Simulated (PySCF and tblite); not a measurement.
The numbers below are computed, except where a source is named.
C6H4ClFS, numbered as in [CH2:1]=[CH:2][c:3]1[cH:4][c:5]([F:6])[c:7]([Cl:8])[s:9]1.

Geometries GFN2-xTB; weights from B3LYP-D3(BJ)/def2-SVP (IEF-PCM, chloroform) energies and GFN2-xTB thermal corrections, with symmetry numbers and mirror pairs. Conformers within 2.5 kcal/mol (GFN2-xTB free energy) were kept, 3 at most. GIAO shieldings: B97-2/pcSseg-1 (IEF-PCM, chloroform). Shifts are against TMS (¹H), TMS (¹³C) at the same level; of two unlike H on one atom, a is the less shielded. (PySCF 2.14, tblite 0.8.)

Q: Predict the averaged NMR shifts at 298.15 K.

A: ¹H: 6.97 (H4, 1H), 6.85 (H2, 1H), 6.08 (H1a, 1H), 5.59 (H1b, 1H) ppm. ¹³C: 160.7 (C5), 145.7 (C3), 134.4 (C2), 122.0 (C7), 119.2 (C4), 118.5 (C1) ppm.

Q: How do the conformers differ?

A: Torsions listed: C1–C2–C3–S9.
```csv
conformer,shape,weight %
1,0°,82.2
2,180°,17.8
```

| signal | 1 | 2 | average |
| --- | --- | --- | --- |
| H1a | 6.05 | 6.24 | 6.08 |
| H1b | 5.56 | 5.73 | 5.59 |
| H2 | 6.93 | 6.50 | 6.85 |
| H4 | 6.86 | 7.47 | 6.97 |
| C1 | 118.5 | 118.9 | 118.5 |
| C2 | 134.9 | 132.4 | 134.4 |
| C3 | 145.9 | 144.4 | 145.7 |
| C4 | 120.3 | 114.0 | 119.2 |
| C5 | 160.5 | 161.5 | 160.7 |
| C7 | 121.9 | 122.4 | 122.0 |

Q: Which signal moves most, for its nucleus, between 250 and 350 K through the change of populations alone?

A: H4: 6.95 ppm at 250 K, 6.97 ppm at 298.15 K, 6.99 ppm at 350 K.

Shifts are unscaled: against experiment ¹³C can be off by 15 ppm or more and ¹H by 0.8 ppm.

Run time: the calculation behind this (13 atoms in its input) took 2.3 min (wall time) on one thread of Arm Neoverse N1. The host was shared with other jobs.
